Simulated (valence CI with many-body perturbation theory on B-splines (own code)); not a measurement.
# E1 line list for Og111+

Method: relativistic CI+MBPT: five valence electrons over a frozen Dirac-Fock core [He], a basis of 11 s, 11 p, 10 d, 8 f, 5 g, 2 h functions for each j, with the one-electron correlation potential Σ1, the two-electron term Σ2, the three-electron term Σ3, Breit, model QED; selected CI, second order for the rest, scaled by the run's own slope (own B-spline code, finite nucleus).

No measured spectrum was set against this ion. As an estimate, large intervals hold to a few tenths of a per cent, small ones and those within an open d or f shell to about a per cent. Among the levels kept, up to 5000 cm⁻¹ of a level comes from second order outside the variational space, and about a tenth of that is noise between levels of different J, which matters for small intervals. The start configuration was taken from a lighter ion of the sequence.

Lines 151 to 200 of 600 in falling wavelength, among levels below 3072.8 Ry, chosen from the strongest by gf and those to the six lowest levels. Wavelengths and rates use the calculated energies. Electric multipoles are in the length gauge, E1 and E2 with the static RPA response of the core. Weak lines are less certain than strong ones. Lines between different terms over intervals too small for the method are left out, as are lines whose strength nearly cancels. The highest levels of a list are the least certain.

Levels are named by their leading jj configuration (3d3/2^4 stands for four electrons in 3d with j = 3/2), which in mixed levels can hold well under half, so a name can repeat and another be missing. Letters in brackets count levels of one name in rising energy.

```csv
λ vac (Å),Upper,Lower,A (s⁻¹),log gf,Branch %
8.110,(2s^2 2p1/2^2 7s) J=1/2,(2s^2 2p1/2^2 6p1/2) J=1/2,9.78e+12,-0.71,2.1
7.980,(2s^2 2p1/2^2 7p1/2) J=1/2,(2s^2 2p1/2^2 6s) J=1/2,2.17e+13,-0.38,5.4
7.300,(2s^2 2p1/2^2 6p1/2) J=1/2,(2s^2 2p1/2^2 5d3/2) J=3/2,6.15e+13,-0.01,10.3
7.257,(2s^2 2p1/2^2 6s) J=1/2,(2s^2 2p1/2^2 5p3/2) J=3/2,9.22e+13,0.16,13.4
6.574,(2s^2 2p1/2^2 4p3/2) J=3/2,(2s^2 2p1/2^2 4s) J=1/2,7.02e+13,0.26,27.4
6.568,(2s^2 2p1/2^2 4d3/2) J=3/2,(2s^2 2p1/2^2 4p1/2) J=1/2,6.47e+13,0.22,5.0
6.266,(2s^2 2p1/2 2p3/2 3d3/2) J=5/2 [b],(2s^2 2p1/2^2 5f7/2) J=7/2,1.74e+11,-2.21,0.0
6.109,(2s^2 2p1/2^2 6p3/2) J=3/2,(2s^2 2p1/2^2 5d5/2) J=5/2,2.49e+13,-0.25,16.9
6.099,(2s^2 2p1/2^2 6d3/2) J=3/2,(2s^2 2p1/2^2 5f5/2) J=5/2,1.07e+13,-0.62,1.7
6.079,(2s^2 2p1/2 2p3/2 3d3/2) J=3/2 [a],(2s^2 2p1/2^2 5f5/2) J=5/2,1.15e+12,-1.60,0.0
6.019,(2s^2 2p1/2^2 6d5/2) J=5/2,(2s^2 2p1/2^2 5f7/2) J=7/2,8.18e+12,-0.57,0.3
6.009,(2s^2 2p1/2^2 6f5/2) J=5/2,(2s^2 2p1/2^2 5g7/2) J=7/2,2.61e+12,-1.07,0.4
6.008,(2s^2 2p1/2^2 6f7/2) J=7/2,(2s^2 2p1/2^2 5g9/2) J=9/2,2.20e+12,-1.02,0.3
5.926,(2s^2 2p1/2^2 6h9/2) J=9/2,(2s^2 2p1/2^2 5g9/2) J=9/2,5.64e+12,-0.53,2.1
5.876,(2s^2 2p1/2^2 6h11/2) J=11/2,(2s^2 2p1/2^2 5g9/2) J=9/2,2.58e+14,1.21,97.5
5.868,(2s^2 2p1/2^2 6g7/2) J=7/2,(2s^2 2p1/2^2 5f7/2) J=7/2,6.26e+12,-0.59,1.5
5.796,(2s^2 2p1/2^2 6h9/2) J=9/2,(2s^2 2p1/2^2 5g7/2) J=7/2,2.58e+14,1.11,95.4
5.793,(2s^2 2p1/2^2 6g9/2) J=9/2,(2s^2 2p1/2^2 5f7/2) J=7/2,1.74e+14,0.94,42.7
5.790,(2s^2 2p1/2^2 6d5/2) J=5/2,(2s^2 2p1/2^2 5f5/2) J=5/2,3.16e+11,-2.02,0.0
5.751,(2s^2 2p1/2^2 6f5/2) J=5/2,(2s^2 2p1/2^2 5d5/2) J=5/2,7.92e+12,-0.63,1.1
5.651,(2s^2 2p1/2^2 6g7/2) J=7/2,(2s^2 2p1/2^2 5f5/2) J=5/2,1.71e+14,0.82,40.4
5.626,(2s^2 2p1/2^2 6f7/2) J=7/2,(2s^2 2p1/2^2 5d5/2) J=5/2,1.12e+14,0.63,16.0
5.600,(2s^2 2p1/2^2 6p3/2) J=3/2,(2s^2 2p1/2^2 5d3/2) J=3/2,1.82e+12,-1.46,1.2
5.503,(2s^2 2p1/2^2 6d3/2) J=3/2,(2s^2 2p1/2^2 5p3/2) J=3/2,1.18e+13,-0.67,1.9
5.486,(2s^2 2p1/2 2p3/2 3d3/2) J=3/2 [a],(2s^2 2p1/2^2 5p3/2) J=3/2,1.25e+12,-1.65,0.0
5.437,(2s^2 2p1/2 2p3/2 3d3/2) J=5/2 [b],(2s^2 2p1/2^2 5p3/2) J=3/2,1.12e+12,-1.53,0.0
5.298,(2s^2 2p1/2^2 6f5/2) J=5/2,(2s^2 2p1/2^2 5d3/2) J=3/2,1.01e+14,0.41,14.6
5.250,(2s^2 2p1/2^2 6d5/2) J=5/2,(2s^2 2p1/2^2 5p3/2) J=3/2,5.89e+13,0.16,2.4
4.734,(2s^2 2p1/2^2 6s) J=1/2,(2s^2 2p1/2^2 5p1/2) J=1/2,2.16e+13,-0.84,3.1
4.657,(2s^2 2p1/2^2 6p1/2) J=1/2,(2s^2 2p1/2^2 5s) J=1/2,5.72e+13,-0.43,9.6
3.919,(2s^2 2p1/2^2 6d3/2) J=3/2,(2s^2 2p1/2^2 5p1/2) J=1/2,7.79e+12,-1.14,1.2
3.910,(2s^2 2p1/2 2p3/2 3d3/2) J=3/2 [a],(2s^2 2p1/2^2 5p1/2) J=1/2,8.03e+11,-2.13,0.0
3.901,(2s^2 2p1/2^2 6p3/2) J=3/2,(2s^2 2p1/2^2 5s) J=1/2,1.04e+12,-2.02,0.7
3.900,(2s^2 2p1/2^2 5p1/2) J=1/2,(2s^2 2p1/2^2 4d3/2) J=3/2,1.36e+14,-0.21,15.5
3.861,(2s^2 2p1/2^2 5s) J=1/2,(2s^2 2p1/2^2 4p3/2) J=3/2,2.39e+14,0.03,22.5
3.831,(2s^2 2p1/2^2 7p1/2) J=1/2,(2s^2 2p1/2^2 5d3/2) J=3/2,2.92e+13,-0.89,7.3
3.812,(2s^2 2p1/2^2 7s) J=1/2,(2s^2 2p1/2^2 5p3/2) J=3/2,4.48e+13,-0.71,9.8
3.319,(2s^2 2p1/2^2 5p3/2) J=3/2,(2s^2 2p1/2^2 4d5/2) J=5/2,5.09e+13,-0.47,25.8
3.313,(2s^2 2p1/2^2 5d3/2) J=3/2,(2s^2 2p1/2^2 4f5/2) J=5/2,1.63e+13,-0.97,2.1
3.290,(2s^2 2p1/2^2 5d5/2) J=5/2,(2s^2 2p1/2^2 4f7/2) J=7/2,1.12e+13,-0.96,0.5
3.211,(2s^2 2p1/2^2 5g7/2) J=7/2,(2s^2 2p1/2^2 4f7/2) J=7/2,2.33e+13,-0.54,3.2
3.172,(2s^2 2p1/2^2 5g9/2) J=9/2,(2s^2 2p1/2^2 4f7/2) J=7/2,6.67e+14,1.00,96.4
3.158,(2s^2 2p1/2^2 5d5/2) J=5/2,(2s^2 2p1/2^2 4f5/2) J=5/2,4.25e+11,-2.42,0.0
3.134,(2s^2 2p1/2^2 5f5/2) J=5/2,(2s^2 2p1/2^2 4d5/2) J=5/2,2.79e+13,-0.61,2.2
3.113,(2s^2 2p1/2 2p3/2 3p3/2) J=5/2 [a],(2s 2p1/2^2 2p3/2 3p1/2) J=3/2 [a],6.22e+11,-2.27,0.2
3.085,(2s^2 2p1/2^2 5g7/2) J=7/2,(2s^2 2p1/2^2 4f5/2) J=5/2,6.68e+14,0.88,93.1
3.071,(2s^2 2p1/2^2 5f7/2) J=7/2,(2s^2 2p1/2^2 4d5/2) J=5/2,4.05e+14,0.66,33.9
3.032,(2s^2 2p1/2^2 5p3/2) J=3/2,(2s^2 2p1/2^2 4d3/2) J=3/2,3.64e+12,-1.70,1.8
3.000,(2s^2 2p1/2 2p3/2 3d3/2) J=5/2 [b],(2s 2p1/2^2 2p3/2 3s) J=3/2 [b],4.06e+12,-1.48,0.0
2.995,(2s^2 2p1/2 2p3/2 3d3/2) J=3/2 [b],(2s 2p1/2^2 2p3/2 3s) J=3/2 [b],2.08e+12,-1.95,0.0
```

Question: How does gf follow from A for the line at 6.019 Å?

Answer: gf = 1.4992 × (2J+1)_upper × A / σ², with σ = 16614359 cm⁻¹ and 2J+1 = 6: gf = 0.267.

Cost: the run behind this took 81 s on one thread of Arm Neoverse V1. The host was shared with other jobs.
